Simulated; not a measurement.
Reactions of `[F][GeH]`.

Gas-phase electronic energies from the program, PBE0-D4/def2-TZVP geometries. CBS: MP2 limit from def2 TZ/QZ plus the TZ coupled-cluster correction, frozen cores. This one scheme is used for every species. def2 core potentials past Kr. For Ag, Br, Cd, Ge outer-core shells are correlated without core-valence functions, which leaves a few kJ/mol of doubt a bond. Scalar relativity is left out up to krypton. Each species was taken in one conformer, which may not be the lowest.

Question: Order these by ΔE at CCSD(T)/CBS, lowest first. (Estimate.)
A. `[F][GeH]` + HBr → `[GeH][Br]` + H–F
B. `[F][GeH]` + `[SiH3][O][Cd][Br]` → `[SiH3][O][GeH]` + `[F][Cd][Br]`
C. `[F][GeH]` + H₂ → `[GeH2]` + H–F
D. `[F][GeH]` + `COB(O)C(C)C` → `C[CH](C)[GeH]` + `COB(O)F`
E. `[F][GeH]` + `CC(C)(C)[O][Ge][Cl]` → `CC(C)(C)[O][Ge][F]` + `[Cl][GeH]`
F. `[F][GeH]` + `[SiH3][N]([SiH3])[Ag]` → `[SiH3][N]([SiH3])[GeH]` + `[F][Ag]`
G. `[F][GeH]` + `FB1CC1` → `[GeH2]` + `FB1CC1F`

Answer: A (-33.5 kJ/mol), D (-24.1 kJ/mol), E (-15.4 kJ/mol), B (+2.9 kJ/mol), F (+15.9 kJ/mol), C (+85.6 kJ/mol), G (+217.5 kJ/mol).

Largest T1 diagnostic: 0.023, for `[F][Ag]`.

Wall times of runs on species here: PBE0-D4/def2-TZVP vibrational analysis (19 runs), 0.15 s to 2.7 min each. They ran on 2 to 4 threads of various AMD EPYC, Arm Neoverse and Intel Xeon processors (where recorded), plus one NVIDIA H100 GPU for 2 of the runs. Some shared hosts and GPUs; development build.
